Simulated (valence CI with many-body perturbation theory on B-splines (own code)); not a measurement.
Energy levels of Ra⁸³⁺

Computed by relativistic CI+MBPT: three valence electrons over a frozen Dirac-Fock core [He], radial functions for each j: 11 s, 11 p, 10 d, 8 f, 5 g, 2 h, with the one-electron correlation potential Σ1, the two-electron term Σ2, the three-electron term Σ3, Breit, model QED; selected CI, second order for the rest, scaled by the run's own slope (own B-spline code, finite nucleus).

The last digits are not significant, and no measured levels were compared; by estimate large intervals hold to a few tenths of a per cent, small ones and those within an open d or f shell to about a per cent.

Levels 91 to 135 of 216, with energies above the lowest level, (2s^2 2p1/2) J=1/2. "Leading %" is the weight of the configuration and term that name the level; weights of strongly mixed levels are sums over their largest components and can fall short. In the jj column 3d3/2^4 stands for four electrons in 3d with j = 3/2. Lifetimes count E1, E2, E3, M1 and M2 decay at the calculated energies, and are blank where another channel may lead or the interval is too uncertain; long ones can be off by a factor of two.

```csv
No.,Configuration,Term,J,E (Ry),Leading %,g,Leading jj,Lifetime
91,2s 2p 3d,2P°,3/2,1560.2,70,1.248,2s 2p3/2 3d5/2 (100 %),304 as
92,2p2 3d,2G,7/2,1560.4,57,0.976,2p1/2 2p3/2 3d3/2 (100 %),4.87 fs
93,2p2 3d,2D,5/2,1561.9,38,1.098,2p1/2 2p3/2 3d3/2 (100 %),226 as
94,2p2 3d,2D,3/2,1562.3,47,1.084,2p1/2 2p3/2 3d3/2 (100 %),222 as
95,2p2 3d,2P,1/2,1563.3,40,1.526,2p1/2 2p3/2 3d3/2 (100 %),213 as
96,2p2 3d,4D,7/2,1576.6,47,1.284,2p1/2 2p3/2 3d5/2 (100 %),6.67 fs
97,2p2 3d,2G,9/2,1577.9,66,1.149,2p1/2 2p3/2 3d5/2 (100 %),12.2 fs
98,2p2 3d,2P,3/2,1578.3,43,1.300,2p1/2 2p3/2 3d5/2 (100 %),402 as
99,2p2 3d,2F,5/2,1578.4,44,1.106,2p1/2 2p3/2 3d5/2 (100 %),338 as
100,2p2 3d,2D,5/2,1579.8,53,1.257,2p1/2 2p3/2 3d5/2 (100 %),205 as
101,2p2 3d,2F,7/2,1580.3,72,1.115,2p1/2 2p3/2 3d5/2 (100 %),191 as
102,2p2 3d,2D,3/2,1581.3,58,0.947,2p1/2 2p3/2 3d5/2 (100 %),280 as
103,2p2 3d,2P,1/2,1581.7,55,1.250,2p1/2 2p3/2 3d5/2 (100 %),271 as
104,2s2 4s,2S,1/2,1593.1,98,1.985,2s^2 4s (98 %),2.16 fs
105,2s2 4p,2P°,1/2,1596.6,98,0.649,2s^2 4p1/2 (98 %),3.87 fs
106,2s 2p 4s,4P°,1/2,1611.0,78,2.204,2s 2p1/2 4s (100 %),2.34 fs
107,2s 2p 4s,4P°,3/2,1613.7,57,1.507,2s 2p1/2 4s (100 %),2.25 fs
108,2s 2p 4p,4D,1/2,1614.0,66,0.390,2s 2p1/2 4p1/2 (100 %),2.01 fs
109,2s 2p 4s,2P°,1/2,1614.5,88,0.809,2s 2p1/2 4s (100 %),2.35 fs
110,2s 2p 4p,4D,3/2,1616.7,38,1.063,2s 2p1/2 4p1/2 (100 %),1.38 fs
111,2s 2p 4p,4P,1/2,1617.9,41,1.737,2s 2p1/2 4p1/2 (100 %),2.29 fs
112,2s2 4p,2P°,3/2,1626.3,98,1.322,2s^2 4p3/2 (98 %),7.35 fs
113,2s2 4d,2D,3/2,1628.3,98,0.787,2s^2 4d3/2 (98 %),614 as
114,2s2 4d,2D,5/2,1636.0,98,1.188,2s^2 4d5/2 (98 %),698 as
115,2s2 4f,2F°,5/2,1637.0,98,0.844,2s^2 4f5/2 (98 %),1.32 fs
116,2s2 4f,2F°,7/2,1640.6,98,1.131,2s^2 4f7/2 (98 %),1.39 fs
117,2p2 4s,4P,1/2,1641.9,42,1.951,2p1/2^2 4s (94 %),2.34 fs
118,2s 2p 4p,4P,3/2,1644.1,30,1.360,2s 2p1/2 4p3/2 (100 %),3.20 fs
119,2p2 4p,2P°,1/2,1644.8,46,0.642,2p1/2^2 4p1/2 (95 %),787 as
120,2s 2p 4d,4F°,3/2,1645.8,57,0.686,2s 2p1/2 4d3/2 (100 %),1.15 fs
121,2s 2p 4p,2D,5/2,1646.9,43,1.300,2s 2p1/2 4p3/2 (100 %),7.64 fs
122,2s 2p 4p,2D,3/2,1647.0,39,1.267,2s 2p1/2 4p3/2 (100 %),1.99 fs
123,2s 2p 4p,2P,1/2,1647.3,43,1.388,2s 2p1/2 4p3/2 (95 %),1.49 fs
124,2s 2p 4d,4F°,5/2,1648.5,37,0.984,2s 2p1/2 4d3/2 (100 %),1.97 fs
125,2s 2p 4d,2D°,3/2,1649.0,27,1.023,2s 2p1/2 4d3/2 (100 %),594 as
126,2s 2p 4d,4D°,1/2,1649.3,50,0.470,2s 2p1/2 4d3/2 (97 %),592 as
127,2s 2p 4d,4D°,5/2,1653.7,28,1.234,2s 2p1/2 4d5/2 (100 %),693 as
128,2s 2p 4f,4G,5/2,1654.5,44,0.839,2s 2p1/2 4f5/2 (100 %),1.34 fs
129,2s 2p 4d,2F°,7/2,1656.4,43,1.211,2s 2p1/2 4d5/2 (100 %),689 as
130,2s 2p 4d,2F°,5/2,1656.7,36,1.147,2s 2p1/2 4d5/2 (100 %),694 as
131,2s 2p 4d,2P°,3/2,1656.9,39,1.147,2s 2p1/2 4d5/2 (100 %),702 as
132,2s 2p 4f,2G,7/2,1657.4,39,0.967,2s 2p1/2 4f5/2 (100 %),1.36 fs
133,2s 2p 4f,4G,5/2,1657.5,30,0.900,2s 2p1/2 4f5/2 (100 %),1.34 fs
134,2s 2p 4f,4F,3/2,1657.5,46,0.675,2s 2p1/2 4f5/2 (100 %),1.33 fs
135,2s 2p 4f,2G,7/2,1658.1,26,1.138,2s 2p1/2 4f7/2 (100 %),1.40 fs
```

Run time: a run of the calculation behind this took 1.7 min (wall time) on one thread of Arm Neoverse V2. The host was shared with other jobs, which can slow a run.
